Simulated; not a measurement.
The fermium ion Fm4+, 96 electrons, occupied as [Rn] 5f9 7s1 (not the ground configuration).

Method: non-relativistic Kohn-Sham, XLYP, spin-polarised, spherical densities, point nucleus; open shells are filled with parallel spins first (spin-orbit coupling, left out, can overturn this in heavy ions); relativity is left out, which matters for an element this heavy; computed with a radial shooting solver on a logarithmic mesh with Libxc functionals.

Energy parts (eV):
part                       energy
total                  -851307.21
kinetic                 851178.64
electron-nucleus      -2014720.94
Hartree                 325831.68
exchange-correlation    -13596.59

Orbitals (lengths in bohr, moments of r in powers of bohr):
orbital  occ.  eigenvalue (eV)       <r^4>
1s up       1        -119524.0   2.341e-07
1s down     1        -119524.0   2.341e-07
2s up       1        -21129.42  0.00003612
2s down     1        -21129.32  0.00003612
2p up       3        -20503.53  0.00002228
2p down     3        -20503.47  0.00002228
3s up       1        -5512.079    0.001131
3s down     1        -5510.921    0.001131
3p up       3        -5200.048   0.0009728
3p down     3        -5198.979   0.0009727
3d up       5        -4616.701   0.0006096
3d down     5        -4615.908   0.0006094
4s up       1        -1490.285     0.02056
4s down     1        -1489.844     0.02054
4p up       3        -1341.892     0.02076
4p down     3        -1341.422     0.02073
4d up       5        -1063.987     0.02060
4d down     5        -1063.425     0.02057
4f up       7        -675.5716     0.01863
4f down     7        -674.6867     0.01858
5s up       1        -370.7277      0.3278
5s down     1        -367.2091      0.3266
5p up       3        -309.9417      0.3835
5p down     3        -306.3412      0.3824
5d up       5        -201.6558      0.5662
5d down     5        -197.9377      0.5674
5f up       7         -71.5875       1.826
5f down     2         -68.0628       1.937
6s up       1         -88.4246       6.996
6s down     1         -86.4873       7.248
6p up       3         -69.8079       10.29
6p down     3         -68.2081       10.70
6d up       0         -41.4368       28.49
6d down     0         -40.4355       29.67
6f up       0         -19.0909       244.4
7s up       1         -32.5152       132.9
7s down     0         -31.7718       134.4
7p up       0         -27.1374       204.2

The highest occupied level is 7s up at -32.515 eV. The configuration is held as typed, so some empty levels lie below it. Virial ratio -V/T = 2.00015. Spin moment in Bohr magnetons: 6. The density falls to 0.001 e/bohr^3 at r = 4.03 bohr.

Run time: the calculation behind this needed 0.23 s on one thread (processor not recorded).
